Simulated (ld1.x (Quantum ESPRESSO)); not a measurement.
## Debugging a pseudopotential input (Np, ld1.x (Quantum ESPRESSO) 7.5)

Command:

```bash
ld1.x < Np.in > Np.out
```

Input:

```
&input
   title='Np', zed=93., rel=1, dft='SCAN', iswitch=3,
   config='[Rn] 5f4 6d1 7s1 7p1',
   nld=4, rlderiv=3.75, eminld=-4.0, emaxld=5.0, deld=0.02
 /
 &inputp
   pseudotype=2, tm=.true., lloc=0,
   nlcc=.true., rcore=1.15,
   file_pseudopw='Np.UPF', file_wfcaegen='ae.wfc', file_wfcncgen='nc.wfc', file_beta='beta', file_chi='chi'
 /
4
6P  2  1   6.00   0.00  2.60  2.60  0.0
6D  3  2   1.00   0.00  3.45  3.45  0.0
5F  4  3   4.00   0.00  1.40  1.40  0.0
7S  1  0   1.00   0.00  2.70  2.70  0.0
 &test
   configts(1)='5f4 6p6 6d1 7s1 7p1'
 /
```

Output:

```
Program LD1 v.7.5

 %%%%%%%%%%%%%%%%%%%%%%%%%%%%%%%%%%%%%%%%%%%%%%%%%%%%%%%%%%%%%%%%%%%%%%%%%%%%%%
     Error in routine set_dft_from_name (2):
     libxc needed for this functional
 %%%%%%%%%%%%%%%%%%%%%%%%%%%%%%%%%%%%%%%%%%%%%%%%%%%%%%%%%%%%%%%%%%%%%%%%%%%%%%

     stopping ...
```

**Question.** This input was made by a single change from one that runs to its end. What was changed?

**Answer.** The change: functional typed as SCAN. The program refuses the input: "set_dft_from_name: libxc needed for this functional".
